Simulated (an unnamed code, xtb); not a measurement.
One start relaxed at several levels (xtb for GFN2-xTB, else the unnamed code in def2-TZVP with def2 ECPs; correlated levels with the program's default frozen cores; the unnamed code runs restricted): SnHCl3, start shape: square planar, trans Cl/Cl, Cl/H.

```xyz
5

Sn     0.1378    -0.0250    -0.0380
Cl     0.0078     1.7869    -1.7011
Cl    -2.2010     0.3993     0.6071
Cl     0.2678    -1.8369     1.6251
H      1.7876    -0.3243    -0.4931
```
Charge 0, spin multiplicity 1.

MP2 started from a stationary point reached with B3LYP (VWN5)-D3(BJ)/def2-TZVP with def2 ECPs. The start has about C2v symmetry, which a relaxation tends to keep; saddle points are then followed down their imaginary modes, and whether a run stops on one can hang on numerical noise. Bonds are judged by distance (1.2 times the sum of covalent radii, 1.32 for bridging hydrogen, 1.5 where pieces are held stiffly; atoms across a flat four-ring of two O, N, S or halogen bridges, and doubly bridged s-block atoms, are not joined).

| level | first stationary point | lowering from it (kcal/mol) | final structure | point group | Cl–Sn bonds (Å) | Sn–H bonds (Å) | lowest mode (cm⁻¹) | rough cost (core-s, shared machine) |
|---|---|---|---|---|---|---|---|---|
| GFN2-xTB | first-order saddle, 172i cm⁻¹ | 25.0 | same bonds, tetrahedral | C3v | 2.303 | 1.742 | 95 | - |
| B3LYP (VWN5)-D3(BJ) | first-order saddle, 233i cm⁻¹ | 38.2 | same bonds, tetrahedral | C3v | 2.322 | 1.697 | 107 | 200 |
| MP2 | first-order saddle, 254i cm⁻¹ | 43.4 | same bonds, tetrahedral | C3v | … | … | … | 400 (from a pre-relaxed start) |

### Question
Estimate the withheld MP2 entries.

### Answer

- MP2, Cl–Sn bonds (Å): 2.287
- MP2, Sn–H bonds (Å): 1.675
- MP2, lowest mode (cm⁻¹): 113
